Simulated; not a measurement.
Trend from Ac2+ to Lr2+: ionisation energy by Delta-SCF between NIST ground configurations, and size. Method: non-relativistic Kohn-Sham, PBE, spin-unpolarised, spherical densities, point nucleus; computed with a radial shooting solver on a logarithmic mesh with Libxc functionals.

| species | configuration | IE (eV) | NIST (eV) | kind | r at 0.001 e/bohr^3 (bohr) |
|---|---|---|---|---|---|
| Ac2+ | [Rn] 7s1 | 15.926 | 17.44 | semi-emp. | 4.71 |
| Th2+ | [Rn] 5f1 6d1 | 18.612 | 18.32 | semi-emp. | 4.11 |
| Pa2+ | [Rn] 5f2 6d1 | 18.886 | 18.6 | semi-emp. | 4.06 |
| U2+ | [Rn] 5f4 | 24.696 | 19.8 | exp. | 3.83 |
| Np2+ | [Rn] 5f5 | 26.126 | 19.7 | semi-emp. | 3.79 |
| Pu2+ | [Rn] 5f6 | 27.501 | 21.1 | semi-emp. | 3.74 |
| Am2+ | [Rn] 5f7 | 28.831 | 21.7 | semi-emp. | 3.70 |
| Cm2+ | [Rn] 5f8 | 30.121 | 20.1 | semi-emp. | 3.67 |
| Bk2+ | [Rn] 5f9 | 31.377 | 21.6 | semi-emp. | 3.63 |
| Cf2+ | [Rn] 5f10 | 32.603 | 22.4 | semi-emp. | 3.60 |
| Es2+ | [Rn] 5f11 | 33.802 | 22.7 | semi-emp. | 3.57 |
| Fm2+ | [Rn] 5f12 | 34.976 | 23.2 | semi-emp. | 3.54 |
| Md2+ | [Rn] 5f13 | 36.127 | 24.3 | semi-emp. | 3.51 |
| No2+ | [Rn] 5f14 | 37.256 | 25.8 | semi-emp. | 3.48 |
| Lr2+ | [Rn] 5f14 7s1 | 18.253 | 21.80 | theory | 4.36 |

Reference values: NIST Atomic Spectra Database (exp. = measured, semi-emp. = semi-empirical, theory = theoretical value adopted there). Relativity is left out here, which matters for elements this heavy. Spin polarisation and multiplet splitting are left out, so open shells lie too high by an amount that depends on their filling.

Beside tabulated values, note that spin-unpolarised runs miss the spin-polarisation part of the exchange energy of open shells.

Run times: 30 timed runs behind this took 0.12 to 0.15 s of wall time each (median 0.13 s), on one thread (processor not recorded).
